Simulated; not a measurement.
C₃H₉N₆Yb⁻, that is Yb(fmdH)3 with one electron more. Total charge -1; triplet. Geometry PBE-D4/def2-SVP, that of the neutral doublet; atoms count from 1.

Cartesian coordinates in Å:
```
Yb -0.162 0.078 -0.051
N -0.005 -0.286 2.271
C 1.153 0.373 2.339
N 1.504 1.113 1.290
H -0.190 -0.879 3.083
H 1.813 0.293 3.239
H 2.435 1.529 1.369
N -2.480 -0.063 -0.504
C -2.553 1.228 -0.824
N -1.432 1.945 -0.757
H -3.362 -0.570 -0.606
H -3.521 1.693 -1.138
H -1.555 2.935 -0.981
N 0.570 -2.111 -0.621
C 1.434 -1.618 -1.504
N 1.298 -0.337 -1.853
H 0.773 -3.071 -0.334
H 2.255 -2.249 -1.928
H 2.025 -0.004 -2.492
```

In the def2 sets Yb takes a core potential; there is no spin–orbit coupling. With an open 4f shell the SCF may have ended on a state above the lowest. The highest occupied level of the charge -1 triplet lies above zero (up to 2.18 eV). By energy differences it is unbound by 1.23 eV (vertical, against the charge 0 doublet, at PBE0-D4/def2-TZVP) and held by the finite basis. At PBE0-D4/def2-TZVP a singlet of charge -1 lies 1.30 eV below the triplet at the same geometry.

(1) Estimate the Mulliken populations from the PBE0/def2-TZVP orbitals of the program.

(2) Where does the spin sit?

(3) And the Mayer bond orders between heavy atoms (over 0.3)?

## Answers

(1) 
```json
{"atom": "Yb1", "charge (e)": "0.65", "spin (α − β)": "1.91", "d electrons": "10.74"}
{"atom": "N2", "charge (e)": "-0.66", "spin (α − β)": "0.02", "d electrons": "–"}
{"atom": "C3", "charge (e)": "0.37", "spin (α − β)": "-0.14", "d electrons": "–"}
{"atom": "N4", "charge (e)": "-0.63", "spin (α − β)": "0.02", "d electrons": "–"}
{"atom": "H5", "charge (e)": "0.18", "spin (α − β)": "0.03", "d electrons": "–"}
{"atom": "H6", "charge (e)": "0.03", "spin (α − β)": "0.05", "d electrons": "–"}
{"atom": "H7", "charge (e)": "0.19", "spin (α − β)": "0.03", "d electrons": "–"}
{"atom": "N8", "charge (e)": "-0.63", "spin (α − β)": "0.00", "d electrons": "–"}
{"atom": "C9", "charge (e)": "0.30", "spin (α − β)": "-0.08", "d electrons": "–"}
{"atom": "N10", "charge (e)": "-0.63", "spin (α − β)": "0.00", "d electrons": "–"}
{"atom": "H11", "charge (e)": "0.18", "spin (α − β)": "0.02", "d electrons": "–"}
{"atom": "H12", "charge (e)": "-0.01", "spin (α − β)": "0.09", "d electrons": "–"}
{"atom": "H13", "charge (e)": "0.18", "spin (α − β)": "0.02", "d electrons": "–"}
{"atom": "N14", "charge (e)": "-0.63", "spin (α − β)": "0.02", "d electrons": "–"}
{"atom": "C15", "charge (e)": "0.37", "spin (α − β)": "-0.14", "d electrons": "–"}
{"atom": "N16", "charge (e)": "-0.66", "spin (α − β)": "0.02", "d electrons": "–"}
{"atom": "H17", "charge (e)": "0.19", "spin (α − β)": "0.03", "d electrons": "–"}
{"atom": "H18", "charge (e)": "0.03", "spin (α − β)": "0.05", "d electrons": "–"}
{"atom": "H19", "charge (e)": "0.18", "spin (α − β)": "0.03", "d electrons": "–"}
```
Mulliken values depend strongly on the basis.

(2) Summed by element: Yb 1.91, N 0.10, C -0.36, H 0.35, of 2 unpaired in all. Largest on single atoms: Yb1 1.91, C3 -0.14, C15 -0.14.

(3) Yb1–N2 0.46 (2.36 Å); Yb1–N4 0.44 (2.38 Å); Yb1–N8 0.37 (2.37 Å); Yb1–N10 0.37 (2.37 Å); Yb1–N14 0.44 (2.38 Å); Yb1–N16 0.46 (2.36 Å); N2–C3 1.43 (1.33 Å); C3–N4 1.47 (1.33 Å); N8–C9 1.46 (1.33 Å); C9–N10 1.46 (1.33 Å); N14–C15 1.47 (1.33 Å); C15–N16 1.43 (1.33 Å).
